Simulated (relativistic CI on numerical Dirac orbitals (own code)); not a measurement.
**Energy levels of Hs82+**

These numbers are calculated, not measured: Dirac-Coulomb-Breit CI, orbitals from a KLI potential per configuration, QED by a radiative potential, unscaled Slater integrals (own radial code, finite nucleus).

CI space (outside the closed core [Ne]): 3s2.3p6.3d8, 3s2.3p5.3d9, 3s2.3p4.3d10, 3s.3p6.3d9, 3p6.3d10, 3s.3p5.3d10, 3s2.3p6.3d7.4s, 3s2.3p6.3d7.4p, 3s2.3p6.3d7.4d, 3s2.3p4.3d9.4s, 3s2.3p5.3d8.4s, 3s2.3p6.3d7.4f, 3s2.3p4.3d9.4p, 3s2.3p6.3d6.4s2, 3s2.3p5.3d8.4p, 3s2.3p4.3d9.4d, 3s2.3p6.3d6.4s.4p, 3s.3p5.3d9.4s, 3s2.3p5.3d8.4d, 3s2.3p6.3d6.4s.4d, 3s2.3p6.3d7.5s, 3s2.3p6.3d6.4p2, 3s2.3p5.3d7.4s2, 3s2.3p5.3d8.4f, 3s.3p5.3d9.4p, 3s2.3p6.3d7.5p, 3s.3p6.3d8.4s, 3s2.3p6.3d6.4p.4d, 3s2.3p6.3d7.5d, 3s2.3p5.3d7.4s.4p, 3s.3p5.3d9.4d, 3s2.3p6.3d7.5f, 3s2.3p6.3d7.5g, 3s.3p6.3d8.4p, 3p6.3d9.4s, 3s2.3p4.3d8.4s2. Levels of other configurations are missing.

The lowest level is 3s2.3p6.3d8 3F_4, with 82 % of that term; Hund's rules for 3s2.3p6.3d8 give 3F with J = 4, in agreement.

```csv
No.,Configuration,Term,J,E (Ry),%,jj configuration (%)
1,3s2.3p6.3d8,3F,4,0.000,82,3d5/2^4 (100)
2,3s2.3p6.3d8,1D,2,1.161,48,3d5/2^4 (100)
3,3s2.3p6.3d8,1S,0,3.805,57,3d5/2^4 (100)
4,3s2.3p6.3d8,3F,3,29.595,100,3d3/2^3 3d5/2^5 (100)
5,3s2.3p6.3d8,3P,2,30.785,51,3d3/2^3 3d5/2^5 (100)
6,3s2.3p6.3d8,1G,4,31.192,82,3d3/2^3 3d5/2^5 (100)
7,3s2.3p6.3d8,3P,1,31.541,100,3d3/2^3 3d5/2^5 (100)
8,3s2.3p6.3d8,3F,2,60.051,65,3d3/2^2 3d5/2^6 (100)
9,3s2.3p6.3d8,3P,0,63.093,57,3d3/2^2 3d5/2^6 (100)
10,3s2.3p5.3d9,3F°,4,74.410,100,3p3/2^3 3d5/2^5 (100)
11,3s2.3p5.3d9,1D°,2,75.650,49,3p3/2^3 3d5/2^5 (100)
12,3s2.3p5.3d9,3D°,3,77.563,73,3p3/2^3 3d5/2^5 (100)
13,3s2.3p5.3d9,1P°,1,78.950,58,3p3/2^3 3d5/2^5 (100)
14,3s2.3p5.3d9,3D°,2,105.775,54,3p3/2^3 3d3/2^3 3d5/2^6 (100)
15,3s2.3p5.3d9,3P°,0,106.846,100,3p3/2^3 3d3/2^3 3d5/2^6 (100)
16,3s2.3p5.3d9,3F°,3,106.847,54,3p3/2^3 3d3/2^3 3d5/2^6 (100)
17,3s2.3p5.3d9,3P°,1,106.885,51,3p3/2^3 3d3/2^3 3d5/2^6 (100)
18,3s2.3p4.3d10,3P,2,152.668,67,3p3/2^2 (100)
19,3s2.3p4.3d10,1S,0,155.223,66,3p3/2^2 (100)
20,3s2.3p5.3d9,3P°,2,241.119,48,3p1/2 3p3/2^4 3d5/2^5 (100)
21,3s2.3p5.3d9,3F°,3,241.788,43,3p1/2 3p3/2^4 3d5/2^5 (100)
22,3s2.3p5.3d9,3F°,2,268.701,74,3p1/2 3p3/2^4 3d3/2^3 3d5/2^6 (100)
23,3s2.3p5.3d9,3D°,1,273.001,49,3p1/2 3p3/2^4 3d3/2^3 3d5/2^6 (100)
24,3s.3p6.3d9,3D,3,273.041,100,3s 3d5/2^5 (100)
25,3s.3p6.3d9,1D,2,274.633,56,3s 3d5/2^5 (99)
26,3d7(4F).4s,5F,5,283.654,51,3d5/2^3 4s (100)
27,3d7(4F).4s,3F,4,284.124,42,3d5/2^3 4s (100)
28,3d7(2P).4s,3P,2,285.486,51,3d5/2^3 4s (100)
29,3d7(2P).4s,1P,1,285.673,32,3d5/2^3 4s (100)
30,3d7(2D).4s,3D,3,286.458,53,3d5/2^3 4s (100)
31,3d7(2D).4s,1D,2,286.740,32,3d5/2^3 4s (100)
32,3d7(2G).4p,3F°,4,297.421,34,3d5/2^3 4p1/2 (100)
33,3d7(4F).4p,3G°,5,297.579,36,3d5/2^3 4p1/2 (100)
34,3d7(2P).4p,3P°,1,299.159,30,3d5/2^3 4p1/2 (100)
35,3d7(2P).4p,3D°,2,299.222,29,3d5/2^3 4p1/2 (100)
36,3d7(2D).4p,3P°,2,300.161,29,3d5/2^3 4p1/2 (100)
37,3d7(2D).4p,3F°,3,300.255,27,3d5/2^3 4p1/2 (100)
38,3s.3p6.3d9,3D,1,303.087,100,3s 3d3/2^3 3d5/2^6 (100)
39,3s.3p6.3d9,3D,2,303.696,55,3s 3d3/2^3 3d5/2^6 (96)
40,3d7(4F).4s,5F,4,313.535,72,3d3/2^3 3d5/2^4 4s (100)
41,3d7(4F).4s,3F,3,313.846,45,3d3/2^3 3d5/2^4 4s (100)
42,3d7(4F).4s,5F,5,314.121,41,3d3/2^3 3d5/2^4 4s (100)
43,3d7(4F).4s,3F,4,314.459,41,3d3/2^3 3d5/2^4 4s (100)
44,3d7(4P).4s,5P,2,314.960,34,3d3/2^3 3d5/2^4 4s (100)
45,3d7(2D).4s,3D,1,314.968,26,3d3/2^3 3d5/2^4 4s (100)
46,3d7(2H).4s,3H,6,315.046,100,3d3/2^3 3d5/2^4 4s (100)
47,3d7(4P).4s,5P,3,315.098,52,3d3/2^3 3d5/2^4 4s (100)
48,3d7(2H).4s,1H,5,315.340,60,3d3/2^3 3d5/2^4 4s (100)
49,3d7(4P).4s,3P,1,315.344,49,3d3/2^3 3d5/2^4 4s (100)
50,3d7(2P).4s,3P,0,315.521,100,3d3/2^3 3d5/2^4 4s (100)
51,3d7(4P).4s,3P,2,315.560,43,3d3/2^3 3d5/2^4 4s (100)
52,3d7(2F).4s,3F,4,316.258,66,3d3/2^3 3d5/2^4 4s (100)
53,3d7(2F).4s,3F,3,316.373,49,3d3/2^3 3d5/2^4 4s (100)
54,3d7(2F).4s,1F,3,316.750,42,3d3/2^3 3d5/2^4 4s (100)
55,3s2.3p4.3d10,3P,1,316.788,100,3p1/2 3p3/2^3 (100)
56,3d7(2F).4s,3F,2,316.815,57,3d3/2^3 3d5/2^4 4s (100)
57,3s2.3p4.3d10,1D,2,318.387,64,3p1/2 3p3/2^3 (96)
58,3d7(2D).4s,3D,1,319.098,88,3d3/2^3 3d5/2^4 4s (100)
59,3d7(2D).4s,3D,2,319.217,52,3d3/2^3 3d5/2^4 4s (99)
60,3d7(4F).4p,5G°,4,327.333,34,3d3/2^3 3d5/2^4 4p1/2 (100)
61,3d7(4F).4p,5F°,3,327.357,30,3d3/2^3 3d5/2^4 4p1/2 (100)
62,3d7(2H).4p,3I°,5,327.907,28,3d3/2^3 3d5/2^4 4p1/2 (100)
63,3d7(4F).4p,5D°,4,328.123,24,3d3/2^3 3d5/2^4 4p1/2 (100)
64,3d7(2D).4p,3F°,2,328.629,30,3d3/2^3 3d5/2^4 4p1/2 (100)
65,3d7(2D).4p,3D°,1,328.637,38,3d3/2^3 3d5/2^4 4p1/2 (100)
66,3d7(4P).4p,5P°,2,328.755,20,3d3/2^3 3d5/2^4 4p1/2 (100)
67,3d7(2H).4p,3I°,6,328.764,39,3d3/2^3 3d5/2^4 4p1/2 (100)
68,3d7(2P).4p,3P°,0,328.807,43,3d3/2^3 3d5/2^4 4p1/2 (100)
69,3d7(2H).4p,3G°,5,329.105,60,3d3/2^3 3d5/2^4 4p1/2 (100)
70,3d7(4P).4p,3D°,3,329.228,32,3d3/2^3 3d5/2^4 4p1/2 (100)
```

Energies count from the lowest computed level; ° marks odd parity. Percentages are summed over parent terms; the parents shown are those of the largest component, closed shells are left out there. Filled j subshells are mostly left out of the jj labels.

The mean weight of the leading LS term, summed over parents, in these 70 levels is 55 %, and that of the leading jj configuration (from the same eigenvectors) 100 %, so jj coupling describes them better and the LS labels are nominal.

At this charge energies of transitions that change n are usually good to better than 1 %, and those within a shell (Δn = 0) to a few per cent.

LS names give the leading component of a level, which can be under half, so a name can repeat, a term be missing and a line seem to break the LS rules.

The calculation behind this took 11 s (wall time) on one thread (processor not recorded).
